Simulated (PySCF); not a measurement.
AlF2H3OS, neutral, multiplicity 1. Atoms are numbered in the order given.

```xyz
8

Al     0.4993     0.3509    -0.2242
F      0.0670     1.7324     0.6096
F      1.9529    -0.3328     0.2147
O     -0.1006     0.1291    -1.8098
H      0.4109     0.2572    -2.6093
S     -1.2795    -1.0895     0.7392
H     -1.9331    -0.0121     1.2319
H     -1.8723    -1.0046    -0.4763
```
Charge 0, spin multiplicity 1.

The structure is a stationary point at PBE0-D3(BJ)/def2-SVP. The structure was generated by enumeration; whether it is a known compound was not checked. Other conformers were not sampled.

Calculation: PySCF with TDDFT-PBE/def2-SVPD.

Vertical excitations. Gas-phase values at a fixed geometry.

```tsv
state	energy (eV)	λ (nm)	f	main pairs
S1	5.70	218	0.003	HOMO→LUMO 99 %
S2	5.91	210	0.011	HOMO→LUMO+1 99 %
S3	6.33	196	0.002	HOMO−1→LUMO 99 %
S4	6.56	189	0.020	HOMO−1→LUMO+1 99 %
S5	6.78	183	0.007	HOMO−2→LUMO 81 %, HOMO→LUMO+2 19 %
S6	6.80	182	0.016	HOMO→LUMO+2 80 %, HOMO−2→LUMO 19 %
S7	7.02	177	0.072	HOMO−2→LUMO+1 97 %
S8	7.07	175	0.002	HOMO−3→LUMO 99 %
S9	7.24	171	0.000	HOMO−4→LUMO 100 %
S10	7.28	170	0.006	HOMO−3→LUMO+1 100 %
T1	5.64	220	0	HOMO→LUMO 100 %
T2	5.83	213	0	HOMO→LUMO+1 99 %
T3	6.27	198	0	HOMO−1→LUMO 95 %
T4	6.44	192	0	HOMO−2→LUMO 93 %
```
Triplets are in the Tamm–Dancoff approximation, which puts them higher than full response would, so one can lie above its singlet here.
